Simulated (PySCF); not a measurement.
Predicted microwave data (PBE0/def2-SVPD in PySCF (dipole) on a GFN2-xTB geometry, gas phase) for one isomer of C4H6F2O2:

```
Rotational constants : A = 4312, B = 1054, C = 1007 MHz
Dipole components    : |μa| = 2.80 D, |μb| = 0.85 D, |μc| = 1.16 D
Inertial defect      : -94.88 u·Å²
κ                    : -0.97
```

Problem. Which candidate fits, each taken in the one conformer that was computed?
A. `[CH2:1]=[C:2]([F:3])[O:4][CH2:5][O:6][CH2:7][F:8]` with C1–C2–O4–C5 180°, C2–O4–C5–O6 -174°, O4–C5–O6–C7 -69°, C5–O6–C7–F8 -70°
B. `[F:1][C:2]1([F:3])[CH2:4][O:5][CH2:6][O:7][CH2:8]1` with F1–C2–C4–O5 79°, C2–C4–O5–C6 53°, C4–O5–C6–O7 -62°, O5–C6–O7–C8 62° (5,5-difluoro-1,3-dioxane)
C. `[O:1]=[C:2]([OH:3])[CH2:4][CH2:5][CH:6]([F:7])[F:8]` with O1–C2–O3–H 0°, O1–C2–C4–C5 3°, C2–C4–C5–C6 -68°, C4–C5–C6–F7 -59°

Solution. C. It is O=C(O)CCC(F)F, a near-prolate asymmetric top, point group C1. The candidates at the same level (rigid rotor, commonest isotopes):

| SMILES | A (MHz) | B (MHz) | C (MHz) | μa (D) | μb (D) | μc (D) | Δ (u·Å²) | point group | rotor |
| --- | --- | --- | --- | --- | --- | --- | --- | --- | --- |
| C=C(F)OCOCF | 4886 | 937.1 | 896.7 | 0.22 | 0.86 | 0.31 | -79.11 | C1 | near-prolate asymmetric top |
| O=C(O)CCC(F)F | 4312 | 1054 | 1007 | 2.80 | 0.85 | 1.16 | -94.88 | C1 | near-prolate asymmetric top |
| FC1(F)COCOC1 | 3436 | 1832 | 1587 | 1.02 | 0.00 | 2.14 | -104.56 | Cs | asymmetric top |

`FC1(F)COCOC1` has B 74 % too high; `C=C(F)OCOCF` has A 13 % too high. No structure here is proved a minimum.

Run times: 3 timed runs behind this (TDDFT PBE0/def2-SVPD; inputs of 14 atoms) took 42 to 67 s of wall time each, on one thread of Arm Neoverse N1 or Arm Neoverse V2 (where recorded). Some hosts were shared with other jobs, which can slow a run.
